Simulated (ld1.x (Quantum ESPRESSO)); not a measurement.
**Which change was made? (U, TM)**

```json
{
 "Element": "U (Z = 92)",
 "Generator": "ld1.x (Quantum ESPRESSO) 7.5",
 "Type": "norm-conserving Troullier–Martins (Kleinman–Bylander form)",
 "Functional": "PBEsol",
 "Relativity": "scalar-relativistic",
 "Frozen core": "[Xe] 4f14 5d10 6s2",
 "Valence charge": "12",
 "Reference configuration": "5f3 6p6 6d1 7s2 7p0",
 "Partial waves": "6p (bound): rc 1.75 bohr; 6d (bound): rc 2.35 bohr; 5f (bound): rc 1.95 bohr; 7s (bound): rc 3.35 bohr",
 "Local potential": "the s channel",
 "Core correction": "Bessel-smoothed model core, default radius (core density twice the valence density)"
}
```

Cutoffs, loose and tight: the cutoffs (Ry, on a coarse ladder) from which the occupation-weighted sum of valence levels, in a spherical-Bessel basis at the reference potential, stays within 10 and 1 mRy of its value at 400 Ry. They do not see the model core or the augmentation charge, which bear on the density cutoff. Test errors are all-electron minus pseudo excitation energies from the reference, over the configurations 5f3 6p6 6d1 7s1 7p0; 5f3 6p6 6d1 7s0 7p0; 5f3 6p6 6d0 7s0 7p0; 5f4 6p6 6d0 7s1 7p0; 5f3 6p6 6d1 7s0 7p1; 5f2 6p6 6d2 7s2 7p0; 5f3 6p6 6d1 7s1 7p1; variants that change the core or the reference have their own tests. The largest error is taken over the tests solved by every variant that gives reliable tests at all, those not shown here included: 5f3 6p6 6d0 7s0 7p0; 5f3 6p6 6d1 7s0 7p0; 5f3 6p6 6d1 7s0 7p1; 5f3 6p6 6d1 7s1 7p0; 5f3 6p6 6d1 7s1 7p1.

The base gives: outcome: generated; cutoff, loose: 80 Ry; cutoff, tight: 90 Ry; bound ghosts: none; largest test error (meV): -499.

Q: After one change the result is: outcome: generated; cutoff, loose: 80 Ry; cutoff, tight: 90 Ry; bound ghosts: s; largest test error (meV): -33. Which change was it?
A. reference 5f3 6p6 6d1 7s0 7p0
B. type RRKJ
C. core [Xe] 4f14 5d10, valence charge 14; reference 5f3 6s2 6p6 6d1 7s2 7p0; waves now 6s (bound): rc 0.65 bohr; 6p (bound): rc 1.70 bohr; 5f (bound): rc 1.35 bohr; 6d (bound): rc 2.80 bohr; local potential the d channel; core correction a·sin(br)/r model core inside 0.65 bohr
D. local potential the d channel

A: D. The others give: type RRKJ → outcome: failed: compute_phi: phi has nodes before r_c | reference 5f3 6p6 6d1 7s0 7p0 → outcome: generated; cutoff, loose: 80 Ry; cutoff, tight: 90 Ry; bound ghosts: none; largest test error (meV): -276 | core [Xe] 4f14 5d10, valence charge 14; reference 5f3 6s2 6p6 6d1 7s2 7p0; waves now 6s (bound): rc 0.65 bohr; 6p (bound): rc 1.70 bohr; 5f (bound): rc 1.35 bohr; 6d (bound): rc 2.80 bohr; local potential the d channel; core correction a·sin(br)/r model core inside 0.65 bohr → outcome: failed: run_pseudo: Errors in PS-KS equation.

Run times: 5 timed runs behind this (2 unconverged or failed) lasted 0.16 to 2.9 s of wall time each (median 2 s), on one thread (processor not recorded).
